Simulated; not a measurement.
Results of a calculation; reference values are marked as such.
Species: Db4+. Configuration: [Rn] 5f14 6d1.

Code: a radial shooting solver on a logarithmic mesh with Libxc functionals. Model: scalar-relativistic Kohn-Sham, AM05, spin-polarised, spherical densities, finite nucleus; open shells are filled with parallel spins first (spin-orbit coupling, left out, can overturn this in heavy ions); Fermi nuclear charge, rms radius 5.96 fm (estimated from 0.836 A^(1/3) + 0.57 fm).

Energy parts (eV):
part                       energy
total                 -1072884.03
kinetic                1349915.78
electron-nucleus      -2793271.44
Hartree                 386388.66
exchange-correlation    -15917.03

Orbitals (lengths in bohr, moments of r in powers of bohr; <r^-3> diverges for s and p1/2):
[
 {"orbital": "1s up", "occ.": "1", "eigenvalue (eV)": "-161560.4", "<r>": "0.01106", "<r^-3>": "-", "<r^2>": "0.0001758"},
 {"orbital": "1s down", "occ.": "1", "eigenvalue (eV)": "-161560.4", "<r>": "0.01106", "<r^-3>": "-", "<r^2>": "0.0001758"},
 {"orbital": "2s up", "occ.": "1", "eigenvalue (eV)": "-31919.43", "<r>": "0.04637", "<r^-3>": "-", "<r^2>": "0.002578"},
 {"orbital": "2s down", "occ.": "1", "eigenvalue (eV)": "-31919.40", "<r>": "0.04637", "<r^-3>": "-", "<r^2>": "0.002578"},
 {"orbital": "2p up", "occ.": "3", "eigenvalue (eV)": "-25036.42", "<r>": "0.04522", "<r^-3>": "85280", "<r^2>": "0.002516"},
 {"orbital": "2p down", "occ.": "3", "eigenvalue (eV)": "-25036.40", "<r>": "0.04522", "<r^-3>": "85280", "<r^2>": "0.002516"},
 {"orbital": "3s up", "occ.": "1", "eigenvalue (eV)": "-8418.877", "<r>": "0.1203", "<r^-3>": "-", "<r^2>": "0.01662"},
 {"orbital": "3s down", "occ.": "1", "eigenvalue (eV)": "-8418.869", "<r>": "0.1203", "<r^-3>": "-", "<r^2>": "0.01662"},
 {"orbital": "3p up", "occ.": "3", "eigenvalue (eV)": "-6562.284", "<r>": "0.1279", "<r^-3>": "21820", "<r^2>": "0.01902"},
 {"orbital": "3p down", "occ.": "3", "eigenvalue (eV)": "-6562.276", "<r>": "0.1279", "<r^-3>": "21820", "<r^2>": "0.01902"},
 {"orbital": "3d up", "occ.": "5", "eigenvalue (eV)": "-5273.298", "<r>": "0.1173", "<r^-3>": "2102", "<r^2>": "0.01607"},
 {"orbital": "3d down", "occ.": "5", "eigenvalue (eV)": "-5273.283", "<r>": "0.1173", "<r^-3>": "2102", "<r^2>": "0.01607"},
 {"orbital": "4s up", "occ.": "1", "eigenvalue (eV)": "-2336.532", "<r>": "0.2574", "<r^-3>": "-", "<r^2>": "0.07476"},
 {"orbital": "4s down", "occ.": "1", "eigenvalue (eV)": "-2336.513", "<r>": "0.2574", "<r^-3>": "-", "<r^2>": "0.07476"},
 {"orbital": "4p up", "occ.": "3", "eigenvalue (eV)": "-1733.704", "<r>": "0.2837", "<r^-3>": "6142", "<r^2>": "0.09135"},
 {"orbital": "4p down", "occ.": "3", "eigenvalue (eV)": "-1733.686", "<r>": "0.2837", "<r^-3>": "6142", "<r^2>": "0.09135"},
 {"orbital": "4d up", "occ.": "5", "eigenvalue (eV)": "-1242.708", "<r>": "0.2928", "<r^-3>": "552.5", "<r^2>": "0.09850"},
 {"orbital": "4d down", "occ.": "5", "eigenvalue (eV)": "-1242.687", "<r>": "0.2928", "<r^-3>": "552.5", "<r^2>": "0.09850"},
 {"orbital": "4f up", "occ.": "7", "eigenvalue (eV)": "-762.1960", "<r>": "0.2806", "<r^-3>": "128.8", "<r^2>": "0.09108"},
 {"orbital": "4f down", "occ.": "7", "eigenvalue (eV)": "-762.1764", "<r>": "0.2806", "<r^-3>": "128.8", "<r^2>": "0.09108"},
 {"orbital": "5s up", "occ.": "1", "eigenvalue (eV)": "-590.6464", "<r>": "0.5152", "<r^-3>": "-", "<r^2>": "0.2968"},
 {"orbital": "5s down", "occ.": "1", "eigenvalue (eV)": "-590.6045", "<r>": "0.5152", "<r^-3>": "-", "<r^2>": "0.2968"},
 {"orbital": "5p up", "occ.": "3", "eigenvalue (eV)": "-393.6559", "<r>": "0.5893", "<r^-3>": "1663", "<r^2>": "0.3899"},
 {"orbital": "5p down", "occ.": "3", "eigenvalue (eV)": "-393.6211", "<r>": "0.5893", "<r^-3>": "1663", "<r^2>": "0.3899"},
 {"orbital": "5d up", "occ.": "5", "eigenvalue (eV)": "-220.9751", "<r>": "0.6747", "<r^-3>": "127.8", "<r^2>": "0.5166"},
 {"orbital": "5d down", "occ.": "5", "eigenvalue (eV)": "-220.9395", "<r>": "0.6746", "<r^-3>": "127.8", "<r^2>": "0.5164"},
 {"orbital": "5f up", "occ.": "7", "eigenvalue (eV)": "-63.3504", "<r>": "0.8930", "<r^-3>": "18.15", "<r^2>": "0.9472"},
 {"orbital": "5f down", "occ.": "7", "eigenvalue (eV)": "-63.2058", "<r>": "0.8900", "<r^-3>": "18.23", "<r^2>": "0.9397"},
 {"orbital": "6s up", "occ.": "1", "eigenvalue (eV)": "-123.8478", "<r>": "1.107", "<r^-3>": "-", "<r^2>": "1.366"},
 {"orbital": "6s down", "occ.": "1", "eigenvalue (eV)": "-123.5768", "<r>": "1.104", "<r^-3>": "-", "<r^2>": "1.360"},
 {"orbital": "6p up", "occ.": "3", "eigenvalue (eV)": "-76.3330", "<r>": "1.384", "<r^-3>": "277.1", "<r^2>": "2.143"},
 {"orbital": "6p down", "occ.": "3", "eigenvalue (eV)": "-75.7564", "<r>": "1.378", "<r^-3>": "280.6", "<r^2>": "2.126"},
 {"orbital": "6d up", "occ.": "1", "eigenvalue (eV)": "-38.5124", "<r>": "1.943", "<r^-3>": "12.49", "<r^2>": "4.261"},
 {"orbital": "6d down", "occ.": "0", "eigenvalue (eV)": "-37.6069", "<r>": "1.944", "<r^-3>": "12.63", "<r^2>": "4.280"}
]

The highest occupied level is 6d up at -38.512 eV. Spin moment in Bohr magnetons: 1. For comparison, the ionisation energy in NIST's Atomic Spectra Database is 43 eV (theoretical). In exact Kohn-Sham theory the highest level is minus the ionisation energy, but local and semilocal functionals leave it too shallow, through self-interaction and a potential that decays too fast; potentials with the right tail come closer. The density falls to 0.001 e/bohr^3 at r = 3.24 bohr. Summed over all electrons, <r^2> = 44.39 bohr^2, which gives a Langevin (diamagnetic) susceptibility term of -35.2 x 10^-6 cm^3/mol.

Run on one thread of a shared host, so times are rough (Arm Neoverse N1): 0.48 s of CPU time, 0.49 s wall, 15 iterations on 2228 mesh points.
